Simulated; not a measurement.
One change: `CC(C)B(N)C(C)C` becomes `CC(C)B(C(C)C)C(C)C`.

PBE0-D4/def2-TZVP geometries, multiplicity 1. Each molecule was computed in one conformer, which needn't be the lowest.

| property | `CC(C)B(N)C(C)C` |
| --- | --- |
| HOMO–LUMO gap (ωB97M-V/def2-TZVPP) / eV | 11.89 |
| size of the dipole moment (PBE/def2-TZVPP) / D | 1.38 |
| HOMO–LUMO gap (B3LYP/def2-TZVPP) / eV | 7.81 |
| LUMO energy (PBE0/def2-TZVPP) / eV | 0.83 |
| HOMO energy (PBE/def2-TZVPP) / eV | -6.17 |
| LUMO energy (B3LYP/def2-TZVPP) / eV | 0.51 |

Question: What does the change do to each property? (An estimate is asked.)

Answer: Computed: 
| property | `CC(C)B(C(C)C)C(C)C` | shift |
| --- | --- | --- |
| HOMO–LUMO gap (ωB97M-V/def2-TZVPP) / eV | 11.31 | -0.58 |
| size of the dipole moment (PBE/def2-TZVPP) / D | 0.00 | -1.38 |
| HOMO–LUMO gap (B3LYP/def2-TZVPP) / eV | 6.76 | -1.05 |
| LUMO energy (PBE0/def2-TZVPP) / eV | -0.38 | -1.21 |
| HOMO energy (PBE/def2-TZVPP) / eV | -6.22 | -0.05 |
| LUMO energy (B3LYP/def2-TZVPP) / eV | -0.59 | -1.10 |

B3LYP here is the variant with VWN-RPA as its local correlation; programs differ in this.

Positive LUMOs are unbound, so they and the gaps depend on the basis.

Wall-clock times of runs on species here (24 to 31 atoms): PBE0-D4/def2-TZVPP single point (2 runs), 3.4 to 17 s each; PBE0-D4/def2-TZVP relaxation (2 runs), 28 to 30 s each. They ran on one NVIDIA H100 GPU, with 4 threads of AMD EPYC 7R13. The hosts and some GPUs were shared, and the program was a development build.
